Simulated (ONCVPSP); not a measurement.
## radon: ONCV pseudisation with PBE, scalar-relativistic reference atom.

ONCVPSP 4.0.1 input, shortened (lines: element, Z, core and valence counts, functional; n l f; lmax; l rc ep ncon nbas qcut; lloc lpopt rc5 dvloc0; l nproj debl; icmod fcfact rcfact), PBE, scalar-relativistic:

```
  Rn 86.00   13    2        4      upf
    1    0    2.00
    2    0    2.00
    2    1    6.00
    3    0    2.00
    3    1    6.00
    3    2   10.00
    4    0    2.00
    4    1    6.00
    4    2   10.00
    4    3   14.00
    5    0    2.00
    5    1    6.00
    5    2   10.00
    6    0    2.00
    6    1    6.00
    1
    0    1.75    0.00    3    7    3.00
    1    1.75    0.00    4    7    3.90
    1    5    1.75    0.00
    0    2    1.00
    1    0    1.20
    3    4.70    1.60
```

All-electron outer shells of the reference configuration (PBE, scalar-relativistic, ld1.x):

```tsv
shell	level (eV)	outermost node (bohr)	outermost maximum (bohr)
5p	-127.78	0.45	0.81
5d	-46.27	0.48	0.94
6s	-21.88	0.90	1.64
6p	-7.71	1.04	2.06
```

(1) Estimate the cutoffs (Ha) at which the residual kinetic energy of the hardest occupied pseudo-wave falls to 1 and 0.1 mHa per electron.

(2) What does a ghost test show?

(3) Which valence shell sets the plane-wave cutoff?

(4) Tests: 6s2 6p5; 6s2 6p4; 6s2 6p3; 6s2 6p5.5. Which has the largest error in its energy relative to the reference configuration, and how large is it?

Results:

(1) 42 Ha and 75 Ha.

(2) No bound ghost flagged; no localised positive-energy state flagged.

(3) 6s: 42 Ha for 1 mHa per electron, against 23 Ha for 6p.

(4) 6s2 6p3, with -484 meV (all-electron minus pseudo) on +61.84 eV.

The ONCVPSP run behind this took 3.2 s of wall time on one thread (processor not recorded).
